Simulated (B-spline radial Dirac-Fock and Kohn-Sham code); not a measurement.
# 6p1/2 photoionisation of Lr⁷⁺ near threshold

System: lawrencium as Lr⁷⁺ in the configuration [Rn] 5f10. The computed 6p1/2 threshold is 147.3 eV; without correlation, outer thresholds are uncertain by 1 to 2 eV. With an open shell the threshold is an average over the terms of the final ion.

Model: the independent-particle Dirac-Slater model, thresholds from Dirac-Fock. Program: a radial B-spline solver. Interchannel coupling and autoionising resonances are not included, so magnitudes near threshold are approximate.

Question: How do σ and β run from threshold to 400 eV kinetic energy?

Answer: The cross section shows no minimum in this range. It is largest at the lowest energy, 0.304 Mb. β ranges from 0.00 (at 400.0 eV) to 1.89.

```
kinetic energy (eV)   σ (Mb)     β
                1.5    0.304  1.89
                1.9    0.301  1.88
                2.3    0.299  1.87
                2.9    0.295  1.86
                3.7    0.291  1.85
                4.6    0.286  1.84
                5.7    0.279  1.82
                7.2    0.272  1.80
                9.0    0.263  1.78
               11.2    0.251  1.75
               14.0    0.238  1.72
               17.5    0.222  1.69
               21.9    0.205  1.64
               27.4    0.188  1.60
               34.2    0.169  1.54
               42.8    0.147  1.46
               53.5    0.125  1.37
               66.9    0.103  1.27
               83.7   0.0828  1.14
              104.7   0.0643  0.99
              130.9   0.0485  0.82
              163.6   0.0355  0.63
              204.6   0.0254  0.43
              255.8   0.0180  0.24
              319.9   0.0126  0.09
              400.0  0.00900  0.00
```

Run: 7.3 s of CPU time on 1 thread of Neoverse-V1 (shared host), peak memory 0.43 GiB.
